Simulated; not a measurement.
Po+, configuration [Hg] 6p3 (the NIST ground configuration). Method: Dirac Kohn-Sham, PBE, spin-unpolarised, spherical densities, finite nucleus; open shells fill j = l - 1/2 first; Fermi nuclear charge, rms radius 5.5628 fm; computed with a radial shooting solver on a logarithmic mesh with Libxc functionals.

Spin-orbit splittings of the eigenvalues, e(l+1/2) - e(l-1/2), with zeta = 2 splitting/(2l+1) and mean radii in bohr:

shell	occ.	splitting (eV)	zeta (eV)	<r> j=l-1/2	<r> j=l+1/2
2p	6	2456	1637	0.05291	0.06208
3p	6	551.8	367.9	0.1587	0.1754
3d	10	116.5	46.62	0.1521	0.1571
4p	6	136.9	91.26	0.3704	0.4052
4d	10	25.55	10.22	0.4079	0.4189
4f	14	5.978	1.708	0.4261	0.4321
5p	6	27.12	18.08	0.8596	0.9471
5d	10	3.441	1.377	1.152	1.192
6p	3	2.747	1.831	2.427	2.742

The run behind this needed 0.22 s of wall time on one thread (processor not recorded).
